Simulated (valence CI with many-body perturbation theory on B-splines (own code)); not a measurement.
Fm LXXXVIII: magnetic and hyperfine properties of the levels

Calculated by valence CI with perturbative core correlation (CI+MBPT): three valence electrons over a frozen Dirac-Fock core [Ne], radial functions for each j: 11 s, 11 p, 9 d, 7 f, 5 g, 2 h, 1 i, with the one-electron correlation potential Σ1, the two-electron term Σ2, the three-electron term Σ3, Breit, model QED; selected CI, second order for the rest (own B-spline code, finite nucleus).

No measured spectrum was set against this ion. As an estimate, large intervals hold to a few tenths of a per cent, small ones and those within an open d or f shell to about a per cent.

A/g_I is the dipole constant over the nuclear g factor μ/I (μ in nuclear magnetons, uniformly magnetised nucleus), B/Q the quadrupole constant per barn. Both hold the static response of the core; the bare values leave it out. Large factors of s and p1/2 electrons are usually good to 5 to 10 %; those of open d and f shells near neutrality can be off by tens of per cent, and small factors of p3/2, d and f electrons come from cancelling terms and can be off by a factor of two or in sign, in half-filled shells by more. B is blank for J = 1/2, where it vanishes, and for nearly pure S terms. Energies count from the lowest level.

Levels are named by their leading jj configuration (3d3/2^4 stands for four electrons in 3d with j = 3/2), which in mixed levels can hold well under half, so a name can repeat and another be missing. Letters in brackets count levels of one name in rising energy.

```csv
Level,E (Ry),g,A/g_I (MHz),A/g_I bare,B/Q (MHz/b),B/Q bare
(3s^2 3p1/2) J=1/2,0.00,0.626,1.15e+07,1.14e+07,,
(3s 3p1/2^2) J=1/2,20.66,2.005,3.04e+07,2.99e+07,,
(3s^2 3p3/2) J=3/2,119.31,1.307,647000,642000,1400000,1390000
(3s 3p1/2 3p3/2) J=3/2 [a],136.39,1.579,5670000,5570000,1150000,1140000
(3s 3p1/2 3p3/2) J=5/2,138.45,1.308,8740000,8600000,1290000,1270000
(3s 3p1/2 3p3/2) J=3/2 [b],140.05,0.961,1400000,1390000,471000,469000
(3s 3p1/2 3p3/2) J=1/2,141.73,1.294,-1.29e+07,-1.27e+07,,
(3s^2 3d3/2) J=3/2,145.32,0.842,-35200,-17700,415000,416000
(3s 3p1/2 3d3/2) J=3/2 [a],158.87,0.602,-2100000,-2040000,340000,343000
(3s 3p1/2 3d3/2) J=5/2,161.10,0.990,8580000,8450000,197000,203000
(3p1/2^2 3p3/2) J=3/2,161.16,1.150,2460000,2430000,932000,923000
(3s 3p1/2 3d3/2) J=1/2,164.26,0.413,-1.34e+07,-1.32e+07,,
(3s 3p1/2 3d3/2) J=3/2 [b],165.78,1.252,6270000,6170000,460000,458000
(3s^2 3d5/2) J=5/2,167.70,1.176,177000,183000,273000,275000
(3p1/2^2 3d3/2) J=3/2,183.73,0.769,354000,358000,254000,260000
(3s 3p1/2 3d5/2) J=5/2 [a],185.19,1.338,2700000,2670000,255000,258000
(3s 3p1/2 3d5/2) J=7/2,186.92,1.214,6090000,6000000,165000,169000
(3s 3p1/2 3d5/2) J=5/2 [b],188.03,1.022,-50600,-34800,240000,242000
(3s 3p1/2 3d5/2) J=3/2,188.34,1.113,-8060000,-7910000,145000,147000
(3p1/2^2 3d5/2) J=5/2,209.67,1.177,114000,130000,228000,231000
(3s 3p3/2^2) J=5/2,256.87,1.431,6610000,6510000,122000,121000
(3s 3p3/2^2) J=1/2,261.00,1.943,3.05e+07,3.00e+07,,
(3s 3p3/2^2) J=3/2,261.77,1.176,-5330000,-5230000,-101000,-100000
(3s 3p3/2 3d3/2) J=5/2 [a],278.18,1.191,4830000,4760000,94400,93500
(3p1/2 3p3/2^2) J=3/2,279.36,1.410,1850000,1830000,-95600,-96100
(3s 3p3/2 3d3/2) J=1/2 [a],280.50,2.092,1.96e+07,1.93e+07,,
(3s 3p3/2 3d3/2) J=3/2 [a],280.72,1.232,-206000,-190000,85700,81900
(3s 3p3/2 3d3/2) J=7/2,281.28,1.185,4760000,4690000,1630000,1620000
(3p1/2 3p3/2^2) J=1/2,281.42,0.661,3950000,3900000,,
(3s 3p3/2 3d3/2) J=5/2 [b],281.81,1.119,842000,842000,816000,808000
(3s 3p3/2 3d3/2) J=3/2 [b],284.76,1.008,1700000,1680000,-675000,-667000
(3s 3p3/2 3d3/2) J=5/2 [c],285.91,0.997,-238000,-221000,571000,572000
(3s 3p3/2 3d3/2) J=1/2 [b],286.87,0.614,8710000,8570000,,
(3p1/2 3p3/2 3d3/2) J=5/2 [a],299.77,0.944,3020000,2980000,-95100,-92400
(3p1/2 3p3/2 3d3/2) J=3/2 [a],300.80,0.863,1680000,1660000,-771000,-762000
(3p1/2 3p3/2 3d3/2) J=1/2 [a],301.18,0.165,5840000,5740000,,
(3p1/2 3p3/2 3d3/2) J=7/2,301.73,0.989,2040000,2020000,1610000,1600000
(3s 3p3/2 3d5/2) J=9/2,302.29,1.307,3670000,3620000,1680000,1670000
(3s 3d3/2^2) J=3/2,303.67,0.833,-3280000,-3210000,76700,74600
(3p1/2 3p3/2 3d3/2) J=5/2 [b],304.03,1.081,842000,840000,1010000,1010000
```

Run time: the run behind this took 96 s of wall time on one thread of Arm Neoverse V1. The host was shared with other jobs, which can slow a run.
